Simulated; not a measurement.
Input (CCSD(T)/STO-3G):

Input:
```yaml
crystal:
  periodic: [false, false, false]
  atoms:
    - {symbol: F, position_ang: [-1.06766455, 0.17829164, 0.08160524]}
    - {symbol: B, position_ang: [0.01285037, -0.42597947, -0.36382718]}
    - {symbol: O, position_ang: [1.19309114, 0.06565907, 0.13558608]}
basis:
  gaussian:
    orbitals: STO-3G
magnetization: {spin_polarized: true, initial_magnetization: 2}
correlation: {method: ccsd_t, electrons: outside_noble_gas}
```

End of the output:

```
WARN dft: RAYON_NUM_THREADS=1 ignored (pool sized by the plan → 1); use --threads N
Functional definition: HF
integrals: 0.00 GiB planned
209 factors; integrals over basis functions are off by at most 3.9e-5 eV
mean field: 0.04 GiB planned
mean field evaluation 1: about -5337.7484 eV, gradient 1.4e1 eV
mean field evaluation 2: about -5337.8182 eV, gradient 1.4e1 eV
mean field evaluation 4: about -5339.8335 eV, gradient 2.2e0 eV
mean field evaluation 8: about -5339.9579 eV, gradient 1.6e-1 eV
mean field evaluation 16: about -5339.4868 eV, gradient 4.5e0 eV
mean field evaluation 32: about -5339.4483 eV, gradient 3.7e-1 eV
mean field evaluation 64: about -5339.3974 eV, gradient 1.2e-3 eV
mean field evaluation 96: about -5337.6380 eV, gradient 3.2e0 eV
mean field evaluation 128: about -5335.2873 eV, gradient 7.2e-4 eV
mean field -5339.95802075 eV, -196.2398377089 hartree, gradient 2.2e-6 eV, S^2 2.003586; 6 other end points of the search recorded, 0 dependent functions left out
determinant -5339.95802075 eV, -196.2398377089 hartree, with singles and doubles -5342.22776190 eV, -196.3232491579 hartree
determinant -5339.39738658 eV, -196.2192347832 hartree, with singles and doubles -5341.61769753 eV, -196.3008297057 hartree
3 core orbitals not correlated
reference -5339.95802075 eV, -196.2398377089 hartree; 9, 7 occupied and 3, 5 virtual orbitals, 209 factors
second order -1.83766375 eV of doubles, -0.00000000 eV of singles
coupled cluster: 0.04 GiB planned
cycle   1  -2.27049938 eV  change   -7.6e-4 eV  update   2.7e-3
cycle   2  -2.27339003 eV  change   -2.9e-3 eV  update   2.1e-3
cycle   3  -2.27337880 eV  change    1.1e-5 eV  update   1.1e-3
cycle   4  -2.27458769 eV  change   -1.2e-3 eV  update   5.6e-4
cycle   5  -2.27525654 eV  change   -6.7e-4 eV  update   1.9e-4
cycle   6  -2.27530736 eV  change   -5.1e-5 eV  update   7.6e-5
cycle   7  -2.27522360 eV  change    8.4e-5 eV  update   5.1e-5
cycle   8  -2.27520848 eV  change    1.5e-5 eV  update   1.8e-5
cycle   9  -2.27519684 eV  change    1.2e-5 eV  update   9.1e-6
perturbative correction -0.19393123 eV, -0.0071268413 hartree
Total energy: -5342.42714882 eV, -196.3305764920 hartree
```
